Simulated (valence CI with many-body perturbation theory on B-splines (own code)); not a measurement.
## Level structure of Rg97+

Computed by relativistic CI+MBPT: four valence electrons over a frozen Dirac-Fock core [Ne], radial functions for each j: 11 s, 11 p, 10 d, 8 f, 5 g, 2 h, with the one-electron correlation potential Σ1, the two-electron term Σ2, the three-electron term Σ3, Breit, model QED; selected CI, second order for the rest, scaled by the run's own slope (own B-spline code, finite nucleus).

The last digits are not significant, and no measured levels were compared; by estimate large intervals hold to a few tenths of a per cent, small ones and those within an open d or f shell to about a per cent. Among the levels kept, up to 900 cm⁻¹ of a level comes from second order outside the variational space, and about a tenth of that is noise between levels of different J, which matters for small intervals. The start configuration was taken from a lighter ion of the sequence.

Levels 136 to 180 of 182, with energies above the lowest level, (3s^2 3p1/2^2) J=0. "Leading %" is the weight of the configuration and term that name the level; weights of strongly mixed levels are sums over their largest components and can fall short. In the jj column 3d3/2^4 stands for four electrons in 3d with j = 3/2. Lifetimes count E1, E2, E3, M1 and M2 decay at the calculated energies, and are blank where another channel may lead or the interval is too uncertain; long ones can be off by a factor of two.

| No. | Configuration | Term | J | E (Ry) | Leading % | Lifetime | g | Leading jj |
| --- | --- | --- | --- | --- | --- | --- | --- | --- |
| 136 | 3s 3p2 3d | 3D | 1 | 683.43 | 61 | 4.16 fs | 0.594 | 3s 3p3/2^2 3d3/2 (95 %) |
| 137 | 3s 3p2 3d | 3F | 3 | 684.95 | 32 | 2.81 fs | 0.978 | 3s 3p3/2^2 3d3/2 (100 %) |
| 138 | 3s 3p2 3d | 3D | 2 | 685.03 | 47 | 3.93 fs | 1.076 | 3s 3p3/2^2 3d3/2 (98 %) |
| 139 | 3s 3p2 3d | 3P | 0 | 685.33 | 79 | 2.72 fs |  | 3s 3p3/2^2 3d3/2 (99 %) |
| 140 | 3s 3p2 3d | 3D | 1 | 686.60 | 36 | 2.25 fs | 1.055 | 3s 3p3/2^2 3d3/2 (82 %) |
| 141 | 3s 3p2 3d | 3F | 2 | 687.24 | 24 | 1.96 fs | 1.038 | 3s 3p3/2^2 3d3/2 (71 %) |
| 142 | 3p3 3d | 3F° | 2 | 702.61 | 36 | 6.31 fs | 1.001 | 3p1/2 3p3/2^2 3d3/2 (79 %) |
| 143 | 3p3 3d | 5D° | 1 | 703.30 | 39 | 5.44 fs | 1.016 | 3p1/2 3p3/2^2 3d3/2 (87 %) |
| 144 | 3p3 3d | 5D° | 0 | 703.87 | 47 | 5.87 fs |  | 3p1/2 3p3/2^2 3d3/2 (85 %) |
| 145 | 3p3 3d | 3F° | 3 | 704.46 | 32 | 4.68 fs | 1.022 | 3p1/2 3p3/2^2 3d3/2 (92 %) |
| 146 | 3p3 3d | 3G° | 4 | 704.47 | 41 | 5.50 fs | 1.031 | 3p1/2 3p3/2^2 3d3/2 (82 %) |
| 147 | 3p3 3d | 5D° | 2 | 706.19 | 17 | 4.66 fs | 1.157 | 3s 3p3/2 3d3/2^2 (52 %) |
| 148 | 3s 3p 3d2 | 5D° | 1 | 706.22 | 26 | 4.31 fs | 1.126 | 3s 3p3/2 3d3/2^2 (69 %) |
| 149 | 3p3 3d | 3D° | 3 | 706.91 | 12 | 5.55 fs | 1.129 | 3s 3p3/2 3d3/2^2 (56 %) |
| 150 | 3p3 3d | 3F° | 2 | 707.14 | 62 | 4.49 fs | 0.780 | 3p1/2 3p3/2^2 3d3/2 (88 %) |
| 151 | 3s 3p 3d2 | 5D° | 0 | 708.12 | 62 | 3.37 fs |  | 3s 3p3/2 3d3/2^2 (85 %) |
| 152 | 3s 3p 3d2 | 5G° | 3 | 709.03 | 14 | 3.18 fs | 1.031 | 3s 3p3/2 3d3/2^2 (66 %) |
| 153 | 3s 3p 3d2 | 3F° | 4 | 709.40 | 24 | 3.70 fs | 1.110 | 3s 3p3/2 3d3/2^2 (82 %) |
| 154 | 3p3 3d | 3P° | 1 | 709.62 | 15 | 3.86 fs | 1.053 | 3p1/2 3p3/2^2 3d3/2 (64 %) |
| 155 | 3s 3p 3d2 | 5F° | 2 | 709.82 | 13 | 3.72 fs | 1.171 | 3s 3p3/2 3d3/2^2 (65 %) |
| 156 | 3p3 3d | 3D° | 1 | 710.94 | 17 | 2.74 fs | 1.103 | 3p1/2 3p3/2^2 3d3/2 (67 %) |
| 157 | 3s 3p 3d2 | 3P° | 2 | 712.73 | 24 | 2.83 fs | 1.385 | 3s 3p3/2 3d3/2^2 (68 %) |
| 158 | 3s 3p 3d2 | 3F° | 2 | 714.02 | 33 | 2.12 fs | 0.904 | 3s 3p3/2 3d3/2^2 (82 %) |
| 159 | 3s 3p 3d2 | 3D° | 1 | 714.06 | 23 | 2.25 fs | 0.824 | 3s 3p3/2 3d3/2^2 (75 %) |
| 160 | 3s 3p2 3d | 5F | 5 | 714.64 | 65 | 24.8 fs | 1.297 | 3s 3p3/2^2 3d5/2 (100 %) |
| 161 | 3s 3p 3d2 | 3G° | 3 | 714.66 | 29 | 2.01 fs | 0.984 | 3s 3p3/2 3d3/2^2 (71 %) |
| 162 | 3s 3p2 3d | 3F | 4 | 715.10 | 50 | 20.8 fs | 1.304 | 3s 3p3/2^2 3d5/2 (100 %) |
| 163 | 3s 3p2 3d | 3P | 0 | 718.10 | 71 | 21.4 fs |  | 3s 3p3/2^2 3d5/2 (99 %) |
| 164 | 3s 3p 3d2 | 1P° | 1 | 718.10 | 16 | 1.91 fs | 1.048 | 3s 3p3/2 3d3/2^2 (74 %) |
| 165 | 3s 3p2 3d | 3P | 1 | 718.83 | 45 | 11.4 fs | 1.463 | 3s 3p3/2^2 3d5/2 (99 %) |
| 166 | 3s 3p2 3d | 3D | 3 | 719.01 | 41 | 14.0 fs | 1.226 | 3s 3p3/2^2 3d5/2 (100 %) |
| 167 | 3s 3p2 3d | 3P | 2 | 720.93 | 35 | 16.8 fs | 1.317 | 3s 3p3/2^2 3d5/2 (99 %) |
| 168 | 3s 3p2 3d | 3D | 3 | 721.02 | 73 | 6.65 fs | 1.277 | 3s 3p3/2^2 3d5/2 (100 %) |
| 169 | 3s 3p2 3d | 3F | 4 | 721.61 | 60 | 3.93 fs | 1.158 | 3s 3p3/2^2 3d5/2 (100 %) |
| 170 | 3s 3p2 3d | 3D | 3 | 722.59 | 50 | 4.61 fs | 1.245 | 3s 3p3/2^2 3d5/2 (100 %) |
| 171 | 3s 3p2 3d | 1D | 2 | 722.96 | 45 | 7.28 fs | 1.056 | 3s 3p3/2^2 3d5/2 (99 %) |
| 172 | 3s 3p2 3d | 1P | 1 | 724.37 | 36 | 4.35 fs | 1.021 | 3s 3p3/2^2 3d5/2 (99 %) |
| 173 | 3s 3p2 3d | 1D | 2 | 725.77 | 32 | 3.96 fs | 1.108 | 3s 3p3/2^2 3d5/2 (99 %) |
| 174 | 3p2 3d2 | 3F | 2 | 729.57 | 24 | 7.26 fs | 0.790 | 3p1/2 3p3/2 3d3/2^2 (95 %) |
| 175 | 3p2 3d2 | 5F | 1 | 730.28 | 50 | 6.72 fs | 0.320 | 3p1/2 3p3/2 3d3/2^2 (98 %) |
| 176 | 3p2 3d2 | 3G | 3 | 730.80 | 34 | 6.34 fs | 0.898 | 3p1/2 3p3/2 3d3/2^2 (99 %) |
| 177 | 3p2 3d2 | 3H | 4 | 731.05 | 38 | 6.62 fs | 0.952 | 3p1/2 3p3/2 3d3/2^2 (99 %) |
| 178 | 3p2 3d2 | 3D | 2 | 734.66 | 10 | 5.70 fs | 1.052 | 3p1/2 3p3/2 3d3/2^2 (76 %) |
| 179 | 3p2 3d2 | 3D | 1 | 734.70 | 17 | 4.12 fs | 0.973 | 3p1/2 3p3/2 3d3/2^2 (76 %) |
| 180 | 3s2 3p 4p | 3P | 1 | 736.28 | 50 | 10.1 fs | 1.490 | 3s^2 3p1/2 4p3/2 (100 %) |

The run behind this took 2.9 min of wall time on one thread of Intel Xeon Platinum 8259CL (Skylake/Cascade Lake). The host was shared with other jobs, which can slow a run.
